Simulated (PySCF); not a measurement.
The same groups moved round the core (propene cyano+silyl). All species are isolated molecules in the gas phase. One relaxed conformer stands for each flexible species; it need not be the lowest. Strings in code marks are SMILES.

The S1–T1 gap (TDA) from two functionals at the same geometries (B3LYP-D3(BJ)/def2-TZVP), both in PySCF: PBE-D3(BJ)/def2-TZVP and B3LYP-D3(BJ)/def2-TZVP. B3LYP has the VWN-RPA correlation part, as in Gaussian. Excitations are Tamm–Dancoff values on a coarser integration grid. The basis has no diffuse functions, so Rydberg states are missing or too high.

```json
[
 {"species": "`C=C(C#N)C[SiH3]`", "PBE-D3(BJ)/def2-TZVP (eV)": "2.24", "B3LYP-D3(BJ)/def2-TZVP (eV)": "2.57"},
 {"species": "`C=C([SiH3])CC#N`", "PBE-D3(BJ)/def2-TZVP (eV)": "1.78", "B3LYP-D3(BJ)/def2-TZVP (eV)": "2.32"},
 {"species": "`C/C(C#N)=C\\[SiH3]`", "PBE-D3(BJ)/def2-TZVP (eV)": "2.03", "B3LYP-D3(BJ)/def2-TZVP (eV)": "2.42"},
 {"species": "`C/C([SiH3])=C/C#N`", "PBE-D3(BJ)/def2-TZVP (eV)": "1.89", "B3LYP-D3(BJ)/def2-TZVP (eV)": "2.29"},
 {"species": "`C/C([SiH3])=C\\C#N`", "PBE-D3(BJ)/def2-TZVP (eV)": "2.08", "B3LYP-D3(BJ)/def2-TZVP (eV)": "2.45"},
 {"species": "`C/C=C(\\[SiH3])C#N`", "PBE-D3(BJ)/def2-TZVP (eV)": "1.76", "B3LYP-D3(BJ)/def2-TZVP (eV)": "2.15"},
 {"species": "`N#C/C=C/C[SiH3]`", "PBE-D3(BJ)/def2-TZVP (eV)": "2.20", "B3LYP-D3(BJ)/def2-TZVP (eV)": "2.40"},
 {"species": "`N#C/C=C\\C[SiH3]`", "PBE-D3(BJ)/def2-TZVP (eV)": "2.15", "B3LYP-D3(BJ)/def2-TZVP (eV)": "2.35"},
 {"species": "`N#CC/C=C/[SiH3]`", "PBE-D3(BJ)/def2-TZVP (eV)": "1.83", "B3LYP-D3(BJ)/def2-TZVP (eV)": "2.40"},
 {"species": "`[SiH3]/C=C\\CC#N`", "PBE-D3(BJ)/def2-TZVP (eV)": "1.82", "B3LYP-D3(BJ)/def2-TZVP (eV)": "2.38"}
]
```

Over these rows, drawn at random from the members with no instability flagged (it was tested for open shells, ions and some series alone), PBE minus B3LYP-D3(BJ): mean -0.39 eV, from -0.57 eV to -0.19 eV.
